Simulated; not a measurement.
Coupled-cluster diagnostics for the cluster Si₃N₅⁻.

Geometry of the singlet (PBE0-D4/def2-SVPD):

```xyz
8

Si   -1.809    1.863    0.229
Si   -0.084    0.171   -0.215
Si    2.454   -0.802    1.469
N    -0.974   -0.630   -1.520
N    -1.922    0.141   -1.861
N    -2.520    0.911   -1.007
N     1.120   -0.635    0.543
N     3.734   -1.019    2.363
```

Correlated methods freeze 20 core orbitals. Another isomer (singlet) lies 1.79 eV lower at PBE0-D4/def2-TZVPD; other spin states weren't run for this one.

Question: Estimate the CCSD(T) correlation energy, the shares of MP2 and (T), T1 and the reference's ⟨S²⟩ for: charge -1, singlet, own geometry in def2-SVPD; and the rough time on 4 threads of Arm Neoverse V1 on a shared host.

Answer: 
| state | basis | correlation (eV) | MP2 share (%) | (T) share (%) | T1 | ⟨S²⟩ (pure) | wall time | remarks |
| --- | --- | --- | --- | --- | --- | --- | --- | --- |
| charge -1, singlet, own geometry | def2-SVPD | -33.628 | 93.6 | 6.0 | 0.045 | 0.00 (0.00) | 57 s | large T1 (0.045), restricted SCF unstable |
Customary marks for T1 are 0.02 (closed shells), 0.045 (open shells) and about 0.05 (3d metals). T1 exceeds 0.02 in 1 of 1 rows and 0.045 in 1; the higher it lies, the less the single-reference result can be trusted.
